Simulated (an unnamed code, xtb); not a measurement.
One start relaxed at several levels (xtb for GFN2-xTB, else the unnamed code in def2-TZVP; correlated levels with the program's default frozen cores; the unnamed code runs restricted): [HOSi]+ (intended: SMILES [OH+]=[Si]), positions of O1 and Si2 exchanged.

```xyz
3

O     -0.0931     1.0000    -0.8906
Si     0.0148    -0.1394     0.1230
H      0.0783    -0.8606     0.7676
```
Charge +1, spin multiplicity 1.

Bonds are judged by distance (1.2 times the sum of covalent radii, 1.32 for bridging hydrogen, 1.5 where pieces are held stiffly; atoms across a flat four-ring of two O, N, S or halogen bridges, and doubly bridged s-block atoms, are not joined).

```csv
level,first stationary point,lowering from it (kcal/mol),final structure,point group,O–Si bonds (Å),Si–H bonds (Å),lowest mode (cm⁻¹),"rough cost (core-s, shared machine)"
GFN2-xTB,minimum,0.0,"lost O–H; formed Si–H (bonds: 1 H–Si, 1 O–Si)",C∞v,1.482,1.449,626,-
HF,minimum,0.0,"lost O–H; formed Si–H (bonds: 1 H–Si, 1 O–Si)",C∞v,1.451,1.461,532,9
MP2,minimum,0.0,"lost O–H; formed Si–H (bonds: 1 H–Si, 1 O–Si)",C∞v,1.510,1.475,426,20
CCSD(T),minimum,0.0,"lost O–H; formed Si–H (bonds: 1 H–Si, 1 O–Si)",C∞v,1.501,1.482,410,90
```

GFN2-xTB: Another start of this set ends 8.48 kcal/mol lower at this level (the intended structure, SMILES [OH+]=[Si]; C∞v).
HF: Another start of this set ends 77.8 kcal/mol lower at this level (the intended structure, SMILES [OH+]=[Si]; C∞v).
MP2: Another start of this set ends 59.1 kcal/mol lower at this level (the intended structure, SMILES [OH+]=[Si]; C∞v).
CCSD(T): Another start of this set ends 63.8 kcal/mol lower at this level (the intended structure, SMILES [OH+]=[Si]; C∞v).
CCSD(T): The T1 diagnostic is 0.032, a warning sign for a single-reference method.
